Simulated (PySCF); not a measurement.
## A ladder of Hamiltonians for Db⁹⁵⁺ (dubnium, charge +95)

Occupied: 1s1/2, 2s1/2, 2p1/2, 2p3/2. Hartree-Fock calculated with PySCF 2.14 in an even-tempered Gaussian basis (18 s from 34 bohr⁻², ratio 2.3; 16 p from 41 bohr⁻², ratio 2.3), Gaussian nucleus throughout. NR is non-relativistic, sf-X2C the spin-free one-electron X2C Hamiltonian, X2C adds the bare one-electron spin-orbit term, X2C-SNSO screens it by Boettger's factors, DC is four-component Dirac-Coulomb, and the Gaunt and Breit terms are added at first order (total energies over the DC spinors, levels after relaxing the spinors in that mean field). QED terms are absent. Levels marked empty are virtual spinors of this ion.

```json
{"Hamiltonian": "NR", "E (hartree)": "-21142.3514"}
{"Hamiltonian": "sf-X2C", "E (hartree)": "-24800.2950"}
{"Hamiltonian": "X2C", "E (hartree)": "-24979.3906"}
{"Hamiltonian": "X2C-SNSO", "E (hartree)": "-24971.1668"}
{"Hamiltonian": "DC", "E (hartree)": "-24995.6795"}
{"Hamiltonian": "DC+Gaunt", "E (hartree)": "-24948.1766"}
{"Hamiltonian": "DC+Breit", "E (hartree)": "-24951.9571"}
```

```json
{"level (eV)": "1s1/2", "NR": "-143213.7", "sf-X2C": "-172948.6", "X2C": "-172798.7", "X2C-SNSO": "-172805.6", "DC": "-173134.4", "DC+Gaunt": "-172347.2", "DC+Breit": "-172394.8"}
{"level (eV)": "2s1/2", "NR": "-33498.5", "sf-X2C": "-42486.3", "X2C": "-42447.8", "X2C-SNSO": "-42449.5", "DC": "-42511.7", "DC+Gaunt": "-42412.0", "DC+Breit": "-42420.4"}
{"level (eV)": "2p1/2", "NR": "-32946.1", "sf-X2C": "-35666.0", "X2C": "-41770.3", "X2C-SNSO": "-41597.4", "DC": "-41672.2", "DC+Gaunt": "-41500.3", "DC+Breit": "-41513.4"}
{"level (eV)": "2p3/2", "NR": "-32946.1", "sf-X2C": "-35666.0", "X2C": "-33796.9", "X2C-SNSO": "-33828.9", "DC": "-33861.2", "DC+Gaunt": "-33768.7", "DC+Breit": "-33782.6"}
{"level (eV)": "3s1/2 (empty)", "NR": "-14264.9", "sf-X2C": "-17131.3", "X2C": "-17124.2", "X2C-SNSO": "-17124.5", "DC": "-17139.6", "DC+Gaunt": "-17112.4", "DC+Breit": "-17116.0"}
{"level (eV)": "3p1/2 (empty)", "NR": "-14073.0", "sf-X2C": "-15203.7", "X2C": "-16879.9", "X2C-SNSO": "-16834.0", "DC": "-16854.2", "DC+Gaunt": "-16809.8", "DC+Breit": "-16814.8"}
{"level (eV)": "3p3/2 (empty)", "NR": "-14073.0", "sf-X2C": "-15203.7", "X2C": "-14668.5", "X2C-SNSO": "-14677.7", "DC": "-14684.9", "DC+Gaunt": "-14660.3", "DC+Breit": "-14665.4"}
```

Q: How large are the two-electron picture-change error of X2C and the Breit correction in the total energy?

A: X2C-1e lies 16.2889 hartree above Dirac-Coulomb; Gaunt adds 47.5029 and the full Breit term 43.7224 hartree.

```tsv
interval (eV)	X2C	X2C-SNSO	DC	DC+Gaunt	DC+Breit
2p3/2 − 2p1/2	7973	7769	7811	7732	7731
3p3/2 − 3p1/2	2211	2156	2169	2149	2149
```

Weight of the small component: 1s1/2 0.175, 2s1/2 0.0433, 2p1/2 0.0435, 2p3/2 0.0349, 3s1/2 0.0171, 3p1/2 0.0171, 3p3/2 0.0147.

Koopmans' value for the highest occupied level at DC+Breit: 33782.6 eV, against an ionisation energy of 33800 ± 400 eV (theoretical estimate listed by NIST; NIST Atomic Spectra Database, ionization energies); the former lacks relaxation, correlation, QED and recoil.

The whole ladder took 98 s of wall time on 1 thread of Intel(R) Xeon(R) 6975P-C (shared host), launched as `OMP_NUM_THREADS=1 python relrun2.py TASK.json OUT` (a driver that calls PySCF for each Hamiltonian).
